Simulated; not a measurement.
BiC₈⁺. Charge 1, multiplicity 1. Geometry PBE-D4/def2-SVP; atoms count from 1.

```
atom   x (Å)   y (Å)   z (Å)
 Bi1   4.293   3.382   2.042
  C2   1.841   1.454   0.875
  C3  -3.882  -3.069  -1.840
  C4  -0.062  -0.045  -0.032
  C5  -1.008  -0.792  -0.481
  C6   2.799   2.207   1.329
  C7   0.892   0.707   0.423
  C8  -1.960  -1.545  -0.933
  C9  -2.912  -2.299  -1.383
```

In the def2 sets Bi takes a core potential; there is no spin–orbit coupling. The restricted singlet is unstable towards broken spin symmetry at other levels; at PBE0-D4/def2-TZVP this wasn't settled. The structure comes from a short search, and lower isomers may exist.

Estimate the Mulliken populations from the PBE0/def2-TZVP orbitals of the program.


```json
{"atom": "Bi1", "charge (e)": "1.07"}
{"atom": "C2", "charge (e)": "-0.11"}
{"atom": "C3", "charge (e)": "-0.07"}
{"atom": "C4", "charge (e)": "0.09"}
{"atom": "C5", "charge (e)": "-0.03"}
{"atom": "C6", "charge (e)": "-0.21"}
{"atom": "C7", "charge (e)": "-0.05"}
{"atom": "C8", "charge (e)": "0.13"}
{"atom": "C9", "charge (e)": "0.18"}
```
Mulliken values depend strongly on the basis.

And the Mayer bond orders between heavy atoms (over 0.3)?

Bi1–C6 1.78 (2.03 Å); C2–C6 2.11 (1.30 Å); C2–C7 1.97 (1.29 Å); C3–C9 1.20 (1.32 Å); C4–C5 1.95 (1.29 Å); C4–C7 1.82 (1.30 Å); C5–C8 1.82 (1.30 Å); C8–C9 1.99 (1.30 Å).
